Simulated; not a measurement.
Results of a calculation; reference values are marked as such.
Task: Species: the bohrium ion Bh39+. Configuration: [Kr] 4d10 4f14 5s2 5p(1/2: 2, 3/2: 3) 5d(3/2: 1, 5/2: 0) (not the ground configuration). Level of theory: Dirac Kohn-Sham, PBE, spin-unpolarised, spherical densities, finite nucleus; Fermi nuclear charge, rms radius 5.97 fm (estimated from 0.836 A^(1/3) + 0.57 fm) (a radial shooting solver on a logarithmic mesh with Libxc functionals).

Spin-orbit splittings of the eigenvalues, e(l+1/2) - e(l-1/2), with zeta = 2 splitting/(2l+1) and mean radii in bohr:

| shell | occ. | splitting (eV) | zeta (eV) | <r> j=l-1/2 | <r> j=l+1/2 |
|---|---|---|---|---|---|
| 2p | 6 | 8393 | 5595 | 0.03454 | 0.04704 |
| 3p | 6 | 2015 | 1343 | 0.1073 | 0.1294 |
| 3d | 10 | 364.4 | 145.8 | 0.1106 | 0.1167 |
| 4p | 6 | 575.2 | 383.5 | 0.2424 | 0.2822 |
| 4d | 10 | 98.79 | 39.52 | 0.2732 | 0.2839 |
| 4f | 14 | ? | ? | 0.2618 | 0.2667 |
| 5p | 5 | 192.1 | 128.1 | 0.4729 | 0.5318 |
| 5d | 1 | 33.29 | 13.32 | 0.5434 | 0.5581 |

Estimate the 4f splitting.

Result: 29.21 eV (zeta = 8.347 eV).

Timing: the calculation behind this took 0.12 s of wall time on one thread (processor not recorded).
